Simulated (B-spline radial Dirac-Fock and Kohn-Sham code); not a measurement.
Electron momentum distribution of Ra⁸⁺: Compton profiles

System: radium as Ra⁸⁺, 1s2 2s2 2p6 3s2 3p6 3d10 4s2 4p6 4d10 4f14 5s2 5p6 5d10 6s2.

The computed values come from a radial finite-basis atomic code: the impulse approximation on Dirac-Fock densities. pz is in atomic units of momentum; subshell profiles are per electron, for a selection of subshells; open shells are spread over both j values by their weights.

| pz | J total | J 2p1/2 | J 2p3/2 | J 5d5/2 | J 6s1/2 |
| --- | --- | --- | --- | --- | --- |
| 0 | 7.255 | 0.0137 | 0.0160 | 0.164 | 0.544 |
| 0.1 | 7.236 | 0.0137 | 0.0160 | 0.164 | 0.535 |
| 0.14 | 7.217 | 0.0137 | 0.0160 | 0.164 | 0.527 |
| 0.21 | 7.172 | 0.0137 | 0.0160 | 0.164 | 0.507 |
| 0.3 | 7.091 | 0.0137 | 0.0160 | 0.164 | 0.472 |
| 0.42 | 6.952 | 0.0137 | 0.0160 | 0.164 | 0.412 |
| 0.61 | 6.691 | 0.0137 | 0.0160 | 0.164 | 0.305 |
| 0.87 | 6.330 | 0.0137 | 0.0160 | 0.163 | 0.174 |
| 1.3 | 5.844 | 0.0137 | 0.0160 | 0.158 | 0.0699 |
| 1.8 | 5.302 | 0.0137 | 0.0160 | 0.141 | 0.0575 |
| 2.6 | 4.201 | 0.0137 | 0.0160 | 0.0909 | 0.0354 |
| 3.7 | 3.038 | 0.0137 | 0.0160 | 0.0304 | 0.00792 |
| 5.3 | 2.295 | 0.0137 | 0.0160 | 0.00649 | 0.00586 |
| 7.6 | 1.560 | 0.0136 | 0.0159 | 0.00526 | 0.00135 |
| 11 | 0.8649 | 0.0134 | 0.0154 | 0.00156 | 0.000706 |
| 16 | 0.4440 | 0.0125 | 0.0139 | 0.000377 | 0.000177 |
| 22 | 0.2328 | 0.0107 | 0.0112 | 0.000318 | 6.75e-05 |
| 32 | 0.09672 | 0.00702 | 0.00635 | 9.74e-05 | 3.33e-05 |
| 46 | 0.03690 | 0.00321 | 0.00233 | 1.32e-05 | 3.78e-06 |
| 66 | 0.01347 | 0.000980 | 0.000528 | 1.04e-06 | 2.06e-06 |
| 95 | 0.004704 | 0.000214 | 7.86e-05 | < 1e-6 | 1.26e-06 |

J(0) = 7.255. The 6s1/2 subshell gives the largest part, 15 %.

Mean momentum ⟨p⟩ by subshell (a.u.): 1s1/2 102, 2s1/2 36.5, 2p1/2 47.5, 2p3/2 39.2, 3s1/2 18.2, 3p1/2 21.7, 3p3/2 19.2, 3d3/2 23.1, 3d5/2 22.3, 4s1/2 9.64, 4p1/2 10.9, 4p3/2 9.82, 4d3/2 11.0, 4d5/2 10.7, 4f5/2 11.5, 4f7/2 11.4, 5s1/2 4.62, 5p1/2 4.95, 5p3/2 4.48, 5d3/2 4.53, 5d5/2 4.39, 6s1/2 2.23.
